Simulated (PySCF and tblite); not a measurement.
Values are calculated unless marked as measured or tabulated.
Stationary points of C$_{3}$H$_{8}$O$_{3}$SSi at GFN2-xTB, in Å:

Structure A

```
 1 C    -2.468    0.809    0.757
 2 S    -1.907   -0.453   -0.460
 3 O    -1.445    0.268   -1.636
 4 C    -0.365   -0.979    0.502
 5 C     0.584    0.176    0.571
 6 O     0.582    0.978    1.468
 7 O     1.354    0.294   -0.493
 8 Si    2.764   -0.190   -1.147
 9 H    -2.893    0.286    1.607
10 H    -3.229    1.408    0.268
11 H    -1.643    1.441    1.070
12 H    -0.708   -1.281    1.487
13 H     0.059   -1.811   -0.055
14 H     2.684    0.423   -2.459
15 H     2.770   -1.657   -1.175
16 H     3.860    0.286   -0.306
```

Structure B

```
 1 C    -2.196    1.013    0.835
 2 S    -1.931   -0.530   -0.131
 3 O    -1.295   -0.133   -1.380
 4 C    -0.562   -1.207    0.985
 5 C     0.636   -0.354    0.729
 6 O     0.841    0.695    1.290
 7 O     1.403   -0.827   -0.228
 8 Si    2.587    0.073   -0.977
 9 H    -2.735    0.756    1.740
10 H    -2.794    1.678    0.219
11 H    -1.244    1.479    1.069
12 H    -0.921   -1.136    2.007
13 H    -0.393   -2.236    0.679
14 H     1.977    1.263   -1.551
15 H     3.013   -0.936   -1.934
16 H     3.607    0.411    0.013
```

Structure C

```
 1 C    -2.260    0.759    0.501
 2 S    -1.362   -0.666   -0.233
 3 O    -0.533   -0.129   -1.318
 4 C    -0.175   -0.925    1.183
 5 C     0.706    0.298    1.248
 6 O     0.450    1.217    1.986
 7 O     1.733    0.304    0.444
 8 Si    2.132   -0.167   -1.091
 9 H    -2.956    0.367    1.234
10 H    -2.801    1.246   -0.304
11 H    -1.571    1.458    0.964
12 H    -0.760   -1.045    2.090
13 H     0.395   -1.821    0.949
14 H     1.711    0.865   -2.017
15 H     1.672   -1.523   -1.375
16 H     3.580   -0.181   -0.894
```

Level: BHandHLYP/pcSseg-1 + D3(BJ) on GFN2-xTB stationary points, with GFN2-xTB thermal terms.

Which structure is a saddle point, and along which motion?

A: one imaginary mode (74i cm⁻¹ at GFN2-xTB, mostly on O7, Si8, O6), along the rotation about the C5–O7 bond (torsion C4–C5–O7–Si8 from 165° to 398°, rising).

Give their symmetry and energies above the lowest.

A C1, 9.1 kcal/mol; B C1, 0.0 kcal/mol; C C1, 2.2 kcal/mol.

Cost: the calculation behind this (16 atoms in its input) took 78 s of wall time on one thread of Arm Neoverse V2, with a peak memory of 0.91 GiB. The host was shared with other jobs, which can slow a run.
